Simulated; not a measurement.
Results of a calculation; reference values are marked as such.
Species: the carbon ion C2+. Configuration: [He] 2s2 (the NIST ground configuration). Level of theory: scalar-relativistic Kohn-Sham, LDA (Slater exchange, VWN5 correlation), spin-unpolarised, spherical densities, point nucleus (a radial shooting solver on a logarithmic mesh with Libxc functionals).

Unscreened Slater integrals over Kohn-Sham orbitals (cm^-1). Empty in this configuration: 2p.

\begin{tabular}{lr}
integral & value \\ \hline
F0(2s,2s) & 145320 \\
F0(2s,1s) & 204080 \\
G0(2s,1s) & 16632 \\
F0(2s,2p) & 147980 \\
G1(2s,2p) & 90518 \\
F0(1s,1s) & 761320 \\
F0(1s,2p) & 211830 \\
G1(1s,2p) & 25917 \\
F0(2p,2p) & 152260 \\
F2(2p,2p) & 71327 \\
\end{tabular}

The calculation behind this took 0.05 s on one thread (processor not recorded).
